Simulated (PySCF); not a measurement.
# What the low excited states add to the polarisability

Compound: C3H10N2Si2.
SMILES with atom numbers: `[CH2:1]=[C:2]([CH3:3])[SiH:4]1[NH:5][SiH2:6][NH:7]1` (hydrogens: H8, H9 on C1; H10, H11, H12 on C3; H13 on Si4; H14 on N5; H15, H16 on Si6; H17 on N7)

Geometry (GFN2-xTB, Å), atoms numbered from 1 in this order:
```xyz
17
C3H10N2Si2 angstrom
C     -2.4894    0.8776    0.3951
C     -1.3808    0.1597    0.2898
C     -1.4068   -1.3372    0.3057
Si     0.3096    0.9698    0.1162
N      1.2733    0.3621   -1.2042
Si     2.5633   -0.2907   -0.2397
N      1.5628    0.2333    1.0799
H     -3.4664    0.4260    0.4932
H     -2.4683    1.9548    0.3887
H     -2.4253   -1.7222    0.3252
H     -0.8721   -1.7016    1.1816
H     -0.8911   -1.7246   -0.5711
H      0.2590    2.4295    0.2082
H      1.1882    0.4785   -2.1959
H      3.8312    0.4242   -0.3581
H      2.6948   -1.7419   -0.3466
H      1.7109    0.2144    2.0706
```

Method used: PySCF 2.14.0, density-fitted response routines, TDDFT CAM-B3LYP/def2-SVPD, vertical, gas phase, core orbitals frozen in the response.

Excitation energies and transition dipoles (atomic units, axes of the coordinates) of those of the lowest 8 singlets that add 0.02 au or more to the mean polarisability:

| state | ΔE (hartree) | μx | μy | μz |
| --- | --- | --- | --- | --- |
| S1 | 0.2028 | 0.360 | 0.296 | -0.024 |
| S5 | 0.2485 | -1.357 | 0.426 | 0.152 |
| S6 | 0.2515 | -0.182 | 0.001 | 0.015 |
| S7 | 0.2590 | 0.033 | -0.182 | -0.011 |
| S8 | 0.2700 | -0.008 | -0.008 | -0.226 |

What does each state add to αxx, αyy and αzz, and how do the sums compare with the full static tensor?

Each state adds 2 μα² / ΔE.

| state | αxx (au) | αyy (au) | αzz (au) |
| --- | --- | --- | --- |
| S1 | 1.28 | 0.86 | 0.01 |
| S5 | 14.82 | 1.46 | 0.19 |
| S6 | 0.26 | 0.00 | 0.00 |
| S7 | 0.01 | 0.26 | 0.00 |
| S8 | 0.00 | 0.00 | 0.38 |
| all 8 states | 16.4 | 2.6 | 0.6 |
| full response | 119.6 | 94.7 | 78.1 |
| share (%) | 14 | 3 | 1 |

The rest comes from the higher roots of the same response equations.

Give the full tensor and its principal values.

In au, rows and columns x, y, z:
```
x   119.6  -8.3  -5.1
y    -8.3  94.7   1.0
z    -5.1   1.0  78.1
```
Principal values 77.5, 92.2 and 122.7 au; mean 97.5 au (14.44 Å³).

By how much does the contribution of these states grow at 532 nm?

With ω = 0.0856 hartree each state's term in the mean polarisability goes from f / ΔE² to f / (ΔE² − ω²), f = (2/3) ΔE |μ|²; the sum over all 8 states goes from 6.53 to 7.47 au, a rise of 0.94 au.

A one-level model with all 40 active electrons at a single energy would need ΔE = √(N/α) = 17.4 eV to give this α, against S1 at 5.52 eV.

One conformer stands for the species.

The TDDFT CAM-B3LYP/def2-SVPD run behind this (17 atoms in its input) took 63 s on one thread of Intel Xeon, with a peak memory of 1 GiB. The host was shared with other jobs.
